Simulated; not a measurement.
Job for the program: U-wB97X-V/cc-pVTZ on BH6N (SMILES B.N), a point of a bond scan (R = 1.208 Å).

Input:
```yaml
crystal:
  periodic: [false, false, false]
  atoms:
    - {symbol: B, position_ang: [0.24110658, 0.71646625, 0.54143343]}
    - {symbol: H, position_ang: [1.06053104, 0.26654095, 1.30683230]}
    - {symbol: H, position_ang: [0.69017431, 1.54276761, -0.21704457]}
    - {symbol: H, position_ang: [-0.78508878, 1.06009332, 1.07861883]}
    - {symbol: N, position_ang: [-0.18885986, -0.56121119, -0.42410721]}
    - {symbol: H, position_ang: [-0.58238584, -1.31760815, 0.12826495]}
    - {symbol: H, position_ang: [0.61665346, -0.92530833, -0.92480236]}
    - {symbol: H, position_ang: [-0.88339810, -0.28033829, -1.11028583]}
basis:
  gaussian:
    orbitals: cc-pVTZ
hamiltonian:
  xc: {name: wB97X-V}
magnetization: {spin_polarized: true, initial_magnetization: 0}
```

It printed:

```
WARN dft: RAYON_NUM_THREADS=1 ignored (pool sized by the plan → 1); use --threads N
Functional definition: wB97X-V
integrals: 0.05 GiB planned
747 factors; their error is unknown
integrals: 0.09 GiB planned
192 factors; integrals over basis functions are off by at most 1.6e-5 eV
mean field: 0.71 GiB planned
mean field evaluation 1: about -2261.9128 eV, gradient 2.4e1 eV
mean field evaluation 2: about -2263.2495 eV, gradient 1.8e1 eV
mean field evaluation 4: about -2264.4716 eV, gradient 6.1e-1 eV
mean field evaluation 8: about -2264.4687 eV, gradient 3.2e-3 eV
mean field -2264.46871671 eV, -83.2176904272 hartree, gradient 4.9e-6 eV, S^2 0.000000; 0 other end points of the search recorded, 0 dependent functions left out
reference -2264.46871494 eV, -83.2176903622 hartree; 9, 9 occupied and 135, 135 virtual orbitals, 747 factors
Total energy: -2264.46871494 eV, -83.2176903622 hartree
```

The run converged.

Cost: very roughly 5 core-seconds.
